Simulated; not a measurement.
Reactions of C3H3F3, SMILES `FC=C(F)CF`.

Program: an electronic-structure code. Geometries: PBE0-D4/def2-TZVP. ΔE: electronic, gas phase. CCSD(T)/CBS adds triple-zeta CCSD(T) − MP2 to the extrapolated MP2 energy (def2 sets, frozen cores). This one scheme is used for every species, atoms too. Double bonds are as drawn, so ΔE can hold a change between cis and trans. Functionals use def2-TZVPP. Open shells (•) are unrestricted, without spin–orbit coupling. Spin–orbit coupling would lower the free atoms: a little for C, F. Bonds to Br are less sure, by a few kJ/mol each and by 10 to 20 or more in all where they break to atoms, as the def2 sets lack core-valence functions. Scalar relativity is left out up to krypton. One conformer a species, not always the lowest. Close contacts that the SMILES don't draw, and that count in the energies: Al···F 2.00 Å in `FC[S][AlH2]`.

| reaction | ωB97X-V (kcal/mol) | HF/CBS(def2) (kcal/mol) | CCSD/CBS(def2) (kcal/mol) |
| --- | --- | --- | --- |
| `F/C=C(\F)CF` + `[AlH2][SH]` → `FC[S][AlH2]` + `F/C=C/F` | 5.4 | 9.0 | 5.9 |
| `F/C=C(\F)CF` + HBr → `F/C=C(\F)Br` + fluoromethane | 10.9 | 13.5 | 11.3 |
| `F/C=C(\F)CF` + H₂ → `F/C=C\CF` + H–F | -24.9 | -27.9 | -29.4 |
| `F/C=C(\F)CF` → `FC=C(F)F` + `[CH2]` (triplet) | 106.7 | 71.0 | 102.4 |
| `F/C=C(\F)CF` → 3 C• + 3 F• + 3 H• | 881.1 | 617.8 | 860.3 |
| `F/C=C(\F)CF` + CH₄ → `CC/C(F)=C\F` + H–F | -10.1 | -7.1 | -13.1 |
| `F/C=C(\F)CF` + H₂ → `C=C(F)CF` + H–F | -26.9 | -29.9 | -31.2 |
| `F/C=C(\F)CF` → `F/C=C/C(F)F` | -11.5 | -12.1 | -11.7 |

(1) Give the CCSD(T)/CBS values in the same order. (Best estimate.)

Largest T1 diagnostic: 0.013, for `FC=C(F)F`.

## Answers

(1) Computed: 5.0, 10.5, -28.8, 104.7, 877.6, -13.6, -30.6, -11.8 kcal/mol.

Wall-clock times of runs on species here (2 to 12 atoms): PBE0-D4/def2-TZVPP single point (16 runs), 0.05 to 6.5 s each; wB97X-V/def2-TZVPP single point (16 runs), 0.15 to 15 s each; PBE0-D4/def2-TZVP relaxation (16 runs), 0.15 to 64 s each; CCSD(T)/def2-TZVPP single point (16 runs), 0.1 s to 5.2 min each; PBE0-D4/def2-TZVP vibrational analysis (15 runs), 0.15 s to 3.1 min each. They ran on 2 to 4 threads of various AMD EPYC, Arm Neoverse and Intel Xeon processors (where recorded). Some hosts were shared with other jobs. The program was a development build.
